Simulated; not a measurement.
Geometry optimisation, RKS PBE-D4/def2-SVP.

input.yaml

```yaml
crystal:
  periodic: [false, false, false]
  atoms:
    - { symbol: "N", position_ang: [1.77903, 1.24618, -1.86506] }
    - { symbol: C, position_ang: [0.76553, 1.02879, -1.20738] }
    - { symbol: Si, position_ang: [-0.98101, 0.70237, -1.17633] }
    - { symbol: Si, position_ang: [-2.4843, 2.25903, -0.45438] }
    - { symbol: H, position_ang: [1.74559, 1.23025, -2.88121] }
    - { symbol: H, position_ang: [-1.1001, -0.65358, -0.62987] }
    - { symbol: H, position_ang: [-2.00407, 3.11939, 0.62952] }
    - { symbol: H, position_ang: [-2.87388, 3.12749, -1.57033] }
    - { symbol: H, position_ang: [-3.69527, 1.58722, 0.03025] }
basis:
  gaussian: { orbitals: def2-SVP }
hamiltonian:
  xc: pbe
  dispersion: d4
relax:
  f_tol: 0.015
  max_steps: 40
```

Run as:

```bash
$ dft run input.yaml --threads 1 --pin off --max-ram 2048MiB --backend cpu --events-out ev --progress --plain --runs-dir out
```

**Question.** Where does it end, and by what steps?

**Answer.** The run converged. After 18 steps the energy has fallen by 0.581 eV; H6 moved furthest, 0.65 Å.

```tsv
step	energy less start (eV)	largest force component (eV/Å)	accepted
0	0.0000	1.400	yes
1	-0.2611	1.426	yes
2	-0.3443	1.539	yes
3	-0.4171	1.330	yes
4	-0.5235	0.867	yes
5	-0.5455	0.544	yes
6	-0.5499	0.472	yes
7	-0.5614	0.459	yes
8	-0.5746	0.104	yes
9	-0.5776	0.086	yes
10	-0.5799	0.087	yes
11	-0.5798	0.138	no
12	-0.5807	0.049	yes
13	-0.5809	0.095	yes
14	-0.5811	0.060	yes
15	-0.5811	0.022	yes
16	-0.5812	0.027	yes
17	-0.5812	0.023	yes
18	-0.5813	0.014	yes
```

```xyz
9
Properties=species:S:1:pos:R:3
N 1.348 1.561 -1.913
C 0.318 1.025 -1.574
Si -1.281 0.197 -1.276
Si -2.367 2.154 -0.497
H 1.911 1.496 -2.768
H -0.855 -0.566 -0.030
H -1.829 2.725 0.790
H -2.266 3.208 -1.569
H -3.828 1.846 -0.287
```

Whether the end is a true minimum wasn't checked by a vibrational analysis.

Run time: 44 s on 1 CPU thread of a shared host.
